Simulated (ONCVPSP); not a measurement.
Pseudopotential generation for aluminium (Al): ONCV, PBE, non-relativistic.

aluminium, optimised norm-conserving Vanderbilt (ONCV), made with ONCVPSP 4.0.1 (PBE, non-relativistic). Core [Ne], reference 3s2 (charge +1). Waves: 3s: rc 1.70 bohr, ncon 4, nbas 8, qcut 4.2 1/bohr, 1 projector; p scattering state at 0.07 Ha: rc 1.60 bohr, ncon 5, nbas 9, qcut 4.8 1/bohr, 2 projectors, debl 2.3 Ha; d scattering state at 0.43 Ha: rc 1.45 bohr, ncon 4, nbas 7, qcut 7.9 1/bohr, 3 projectors, debl 3 Ha. Local part: polynomial inside 1.30 bohr (lpopt 5, dvloc0 2 Ha). Core correction: Teter function, fcfact 4.75, rcfact 1.4.

All-electron outer shells of the reference configuration (PBE, non-relativistic, ld1.x):

```csv
shell,level (eV),outermost node (bohr),outermost maximum (bohr)
2p,-78.03,–,0.43
3s,-14.78,0.80,2.01
```

Problem. Estimate the cutoffs (Ha) at which the residual kinetic energy of the hardest occupied pseudo-wave falls to 1 and 0.1 mHa per electron.

Solution. 5.9 Ha and 7.7 Ha. The cutoffs count occupied waves only; projector 2 of the p channel, the hardest unoccupied one, needs 125 Ha at the loose tolerance.

Problem. Does the potential have ghost states?

Solution. Ghosts flagged at negative energy: p at -1101.9 eV; GHOST(+) flags only above 600 eV. A true bound ghost makes a file unfit for plane-wave use.

Problem. Tests: 3s2 3p1; 3s1; 3s2 3p0.5; 3s1 3p2. Which has the largest error in its energy relative to the reference configuration, and how large is it?

Solution. 3s1 3p2, with +21 meV (all-electron minus pseudo) on -0.66 eV.

Time and hardware: the ONCVPSP run behind this needed 4.4 s (wall time) on one thread (processor not recorded).
